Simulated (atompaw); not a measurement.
# Cm (Z = 96): one change to a PAW (atompaw) potential, before and after

atompaw 4.2.0.5 input, output lines left out:

```
Cm 96
LDA-PW scalarrelativistic loggrid 2001 logderivrange -6 5 276
7 7 6 5 0 0
7 1 0
6 2 1
5 3 7
0 0 0
c
c
c
c
c
v
v
c
c
c
c
v
v
c
c
c
v
c
c
2
3.00 2.35 2.90 2.15
n
n
y
3.55
n
custom polynom2 7 10 vanderbiltortho sinc
3 0 ultrasoft
1.85
1.95
3.00
2.55
3.00
3.00
```

Change: augmentation sinc compensation charge, radius 2.35 bohr; PAW radius 3.00 bohr; waves and projectors: custom rrkj gramschmidtortho.

Cutoffs: the cutoffs (Ry, on a coarse ladder) from which the occupation-weighted sum of valence levels, in a spherical-Bessel basis at the reference potential, stays within 10 and 1 mRy of its value at 400 Ry; they do not see the model core or the augmentation charge, which bear on the density cutoff.

**Question.** What does the change do?

**Answer.** The potential gets softer (18 Ry and 45 Ry → 18 Ry and 25 Ry); the range in which the p phases agree widens (upper end 0.8 → at the end of the scan); neither file shows a bound ghost.

| quantity | base | changed |
| --- | --- | --- |
| cutoff, loose | 18 Ry | 18 Ry |
| cutoff, tight | 45 Ry | 25 Ry |
| loose cutoff by channel (10 mRy a level) | s 12 Ry, p 10 Ry, d 10 Ry | s 15 Ry, p 8 Ry, d 8 Ry |
| bound ghosts | none | none |
| s: phases at 3.02 bohr within 0.05 rad from the reference energy up to (Ry; the scan ends near 5) | 3.4 | 3.4 |
| p: phases at 3.02 bohr within 0.05 rad from the reference energy up to (Ry; the scan ends near 5) | 0.8 | to the end of the scan |
| d: phases at 3.02 bohr within 0.05 rad from the reference energy up to (Ry; the scan ends near 5) | to the end of the scan | to the end of the scan |
| lowest overlap eigenvalue by channel | s 0.36, p 1.00, d 0.81 | s 0.33, p 0.11, d 0.74 |

 The cutoffs see the waves, projectors and local potential, not the compensation charge or the core.

Two timed runs behind this needed 10 s of wall time each, on one thread (processor not recorded).
